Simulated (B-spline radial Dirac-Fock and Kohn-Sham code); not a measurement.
# EELS cross sections of the Po O2 edge

System: neutral polonium, [Xe] 4f14 5d10 6s2 6p4. The computed values come from a B-spline atomic structure program: the first Born approximation with generalised oscillator strengths from a Dirac-Hartree-Slater potential (longitudinal and transverse terms; continuum final states only, so no white lines or fine structure). The edge is taken at 132.0 eV (tabulated value).

Input of the calculation (task.json; shells as n, l, electrons):

```json
{"items": [{
  "Z": 84,
  "q": 0,
  "cfg": [[1, 0, 2], [2, 0, 2], [2, 1, 6], [3, 0, 2], [3, 1, 6], [3, 2, 10], [4, 0, 2], [4, 1, 6], [4, 2, 10], [4, 3, 14], [5, 0, 2], [5, 1, 6], [5, 2, 10], [6, 0, 2], [6, 1, 4]],
  "A": 209,
  "rrms": 5.5628,
  "do": "eels",
  "beams": [[60, 10], [60, 50], [60, 100], [100, 5], [100, 20], [100, 50], [100, 100], [120, 5], [120, 10], [120, 50], [200, 5], [300, 20], [300, 50], [300, 100]],
  "edges": {"O2": 132.0}
}]}
```

Launch: `python xray2_run.py task.json out`

Partial cross sections σ(β, Δ) in barn, integrated over a window Δ above the edge and up to the collection semi-angle β, for parallel illumination:

| E₀ (kV) | β (mrad) | Δ = 25 eV | Δ = 50 eV | Δ = 100 eV | Δ = 200 eV | Δ = 300 eV |
| --- | --- | --- | --- | --- | --- | --- |
| 60 | 10 | 3880 | 5810 | 7260 | 8000 | 8230 |
| 60 | 50 | 9960 | 16900 | 23600 | 28100 | 29300 |
| 60 | 100 | ? | ? | ? | ? | ? |
| 100 | 5 | 2140 | 3150 | 3930 | 4330 | 4460 |
| 100 | 20 | 5300 | 8470 | 11000 | 12300 | 12700 |
| 100 | 50 | 7040 | 12000 | 17000 | 21000 | 22300 |
| 100 | 100 | 7120 | 12200 | 17500 | 22100 | 24000 |
| 120 | 5 | 2060 | 3050 | 3800 | 4210 | 4340 |
| 120 | 10 | 3200 | 4870 | 6150 | 6810 | 7020 |
| 120 | 50 | 6250 | 10700 | 15200 | 18900 | 20200 |
| 200 | 5 | 1900 | 2830 | 3560 | 3950 | 4080 |
| 300 | 20 | 3650 | 6100 | 8450 | 10000 | 10500 |
| 300 | 50 | 3800 | 6450 | 9180 | 11600 | 12500 |
| 300 | 100 | 3800 | 6450 | 9180 | 11600 | 12600 |

**Question.** Give the row for 60 kV and 100 mrad.

**Answer.** 10400 b for 25 eV, 17900 b for 50 eV, 25600 b for 100 eV, 32500 b for 200 eV, 35200 b for 300 eV.
